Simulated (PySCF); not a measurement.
4-(methylthio)benzonitrile (SMILES C1=C(SC)C=CC(C#N)=C1)

Geometry:
| atom | x (Å) | y (Å) | z (Å) |
| --- | --- | --- | --- |
| C1 | 3.099 | 0.314 | -0.201 |
| S2 | 2.155 | -1.161 | 0.204 |
| C3 | 0.509 | -0.570 | 0.333 |
| C4 | 0.126 | 0.765 | 0.149 |
| C5 | -1.208 | 1.134 | 0.273 |
| C6 | -2.187 | 0.181 | 0.582 |
| C7 | -3.559 | 0.565 | 0.708 |
| N8 | -4.671 | 0.879 | 0.810 |
| C9 | -1.803 | -1.158 | 0.767 |
| C10 | -0.475 | -1.526 | 0.644 |
| H11 | 3.040 | 1.068 | 0.598 |
| H12 | 4.141 | -0.021 | -0.292 |
| H13 | 2.784 | 0.749 | -1.160 |
| H14 | 0.863 | 1.531 | -0.093 |
| H15 | -1.499 | 2.176 | 0.128 |
| H16 | -2.559 | -1.908 | 1.009 |
| H17 | -0.186 | -2.569 | 0.789 |

Theory: quadratic response CAM-B3LYP/aug-cc-pVDZ first hyperpolarisability, Taylor convention, gas phase (PySCF 2.14.0). Geometry: PBE0-D3(BJ)/def2-SVP.

Problem. Give the tensor of the static β(0;0,0) in the axes of these coordinates.

Solution. In au, Taylor convention; rows are the first index (the induced dipole):
|  | xx | yy | zz | xy | xz | yz |
| --- | --- | --- | --- | --- | --- | --- |
| x | +905.6 | -31.8 | -42.7 | -217.5 | -105.4 | +31.5 |
| y | -217.5 | +44.6 | +23.4 | -31.8 | +31.5 | +6.9 |
| z | -105.4 | +6.9 | +6.4 | +31.5 | -42.7 | +23.4 |

Norm of βᵢ = ⅓ Σⱼ (βᵢⱼⱼ + βⱼᵢⱼ + βⱼⱼᵢ): 849.4 au, hyper-Rayleigh value 389.2 au.

Timing: the PySCF run behind this (17 atoms in its input) needed 2.8 min of wall time on one thread of Arm Neoverse V1, with a peak memory of 1.3 GiB. The host was shared with other jobs, which can slow a run.
